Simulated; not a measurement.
Q: All-electron atom: Md10+ in [Rn] 5f5. Calculated with a radial shooting solver on a logarithmic mesh with Libxc functionals: scalar-relativistic Kohn-Sham, r2SCAN, spin-polarised, spherical densities, finite nucleus; open shells are filled with parallel spins first (spin-orbit coupling, left out, can overturn this in heavy ions); meta-GGA in the generalised Kohn-Sham scheme; Fermi nuclear charge, rms radius 5.89 fm (estimated from 0.836 A^(1/3) + 0.57 fm). Some entries of the table are withheld. Estimate them.

| orbital | occ. | eigenvalue (eV) | <1/r> (bohr^-1) |
|---|---|---|---|
| 1s down | 1 | -146553.0 | 146.7 |
| 1s up | 1 | -146553.0 | 146.7 |
| 2s up | 1 | -28630.58 | 34.68 |
| 2s down | 1 | -28630.57 | 34.68 |
| 2p up | 3 | -22938.95 | 27.27 |
| 2p down | 3 | -22938.93 | 27.27 |
| 3s up | 1 | -7598.658 | 12.65 |
| 3s down | 1 | -7597.138 | 12.66 |
| 3p up | 3 | -6047.447 | 10.61 |
| 3p down | 3 | -6045.813 | 10.61 |
| 3d up | 5 | -4888.440 | 9.709 |
| 3d down | 5 | -4887.180 | 9.710 |
| 4s up | 1 | -2185.045 | 5.546 |
| 4s down | 1 | -2184.387 | 5.543 |
| 4p up | 3 | -1678.604 | 4.751 |
| 4p down | 3 | -1678.223 | 4.749 |
| 4d up | 5 | -1234.656 | 4.280 |
| 4d down | 5 | -1234.127 | 4.279 |
| 4f up | 7 | -790.1056 | 3.938 |
| 4f down | 7 | -788.8718 | 3.937 |
| 5s up | 1 | -649.8592 | 2.570 |
| 5s down | 1 | -645.7240 | 2.583 |
| 5p up | 3 | -486.1583 | 2.196 |
| 5p down | 3 | -480.6714 | 2.207 |
| 5d up | 5 | -329.6136 | 1.883 |
| 5d down | 5 | -323.4631 | 1.888 |
| 6s up | 1 | -224.8163 | 1.226 |
| 6s down | 1 | -221.0477 | 1.207 |
| 5f up | 5 | -179.9656 | (1) |
| 6p up | 3 | (2) | 1.033 |
| 5f down | 0 | -174.0797 | (3) |
| 6p down | 3 | (4) | 1.018 |

A: 
(1) 5f up <1/r> (bohr^-1): 1.495
(2) 6p up eigenvalue (eV): -174.5823
(3) 5f down <1/r> (bohr^-1): 1.487
(4) 6p down eigenvalue (eV): -172.1615

Run time: the run behind this took 0.36 s (wall time) on one thread (processor not recorded).
